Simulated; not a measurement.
Reactions of `[CH3][In]([F])[Cl]`.

Calculated with an electronic-structure code (gas phase, PBE0-D4/def2-TZVP geometries, no zero-point term in ΔE). CCSD(T)/CBS adds triple-zeta CCSD(T) − MP2 to the extrapolated MP2 energy (def2 sets, frozen cores). This one scheme is used for every species. DFT in def2-TZVPP. B3LYP here is the variant with VWN-RPA as its local correlation; programs differ in this. def2 core potentials past Kr. For Ga, In, Se, Te outer-core shells are correlated without core-valence functions, which leaves a few kJ/mol of doubt a bond. Scalar relativity is left out up to krypton. Each species was taken in one conformer, which may not be the lowest.

```csv
reaction,ωB97X-V (kJ/mol),B3LYP-D4 (kJ/mol),B2PLYP (kJ/mol),HF/CBS(def2) (kJ/mol),CCSD(T)/CBS(def2) (kJ/mol)
`[CH3][In]([F])[Cl]` + CH₃OH → `C[O][In]([F])[Cl]` + CH₄,-18,-19,-20,-21,-18
`[CH3][In]([F])[Cl]` + `O=C1C[SiH2]1` → `CC1[SiH2]C1=O` + `[F][InH][Cl]`,31,31,35,32,37
`[CH3][In]([F])[Cl]` + H₂O → `[CH3][In]([OH])[F]` + HCl,93,94,91,111,92
`[CH3][In]([F])[Cl]` + H₂Te → `[CH3][In]([F])[TeH]` + HCl,-2,-7,-7,7,-14
`[CH3][In]([F])[Cl]` + NH₃ → `[CH3][In]([NH2])[Cl]` + H–F,58,59,57,68,47
`[CH3][In]([F])[Cl]` + H₂Se → `[F][In]([Cl])[SeH]` + CH₄,-113,-118,-116,-126,-116
`[CH3][In]([F])[Cl]` + `NB(Cl)O[SiH3]` → `[F][In]([Cl])[O][SiH3]` + `CB(N)Cl`,74,82,76,75,72
`[CH3][In]([F])[Cl]` + `[F][Ga]([SH])[SeH]` → `[F][In]([Cl])[SeH]` + `[CH3][Ga]([F])[SH]`,-8,-8,-8,-12,-11
`[CH3][In]([F])[Cl]` + `[SiH3]N[SiH3]` → `[F][In]([Cl])[N]([SiH3])[SiH3]` + CH₄,-25,-23,-22,-21,-34
`[CH3][In]([F])[Cl]` + CH₃OH → `C[O][In]([CH3])[Cl]` + H–F,40,37,37,53,27
```

Largest T1 diagnostic: 0.017, for `O=C1C[SiH2]1`.

Wall times of runs on species here (2 to 12 atoms): PBE0-D4/def2-TZVPP single point (25 runs), 0.15 to 5 s each on 2 to 4 threads, plus one NVIDIA H100 GPU for one of the runs; PBE0-D4/def2-TZVP vibrational analysis (23 runs), 0.8 s to 2.8 min each on 2 to 4 threads, plus one NVIDIA H100 GPU for 2 of the runs. They ran on various AMD EPYC and Arm Neoverse processors (where recorded). Some hosts and some GPUs were shared, and the program was a development build.
